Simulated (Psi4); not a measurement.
CH₃Se, charge -1, singlet, at a GFN2-xTB geometry (a state made from the parent by changing its charge) (a gas-phase anion, which may not be bound at this level).

The Psi4 input:
```
memory 2 GB

molecule {
-1 1
C    -1.51229623    0.01795864   -0.02121827
Se    0.43130455   -0.00512178    0.00605142
H    -1.85964116   -0.61033963   -0.83832476
H    -1.84943331    1.04165976   -0.16765882
H    -1.88150295   -0.36493157    0.92754498
}

set {
  basis 3-21g
}

energy('scan')
print_variables()
```

### Question
What does this run give for the nuclear repulsion energy, number of basis functions, total energy?

### Answer

* **nuclear repulsion energy**: 86.6381 Eh
* **number of basis functions**: 38
* **total energy**: -2430.0503 Eh

A gas-phase anion may not be bound at this level; its values then depend on the basis.
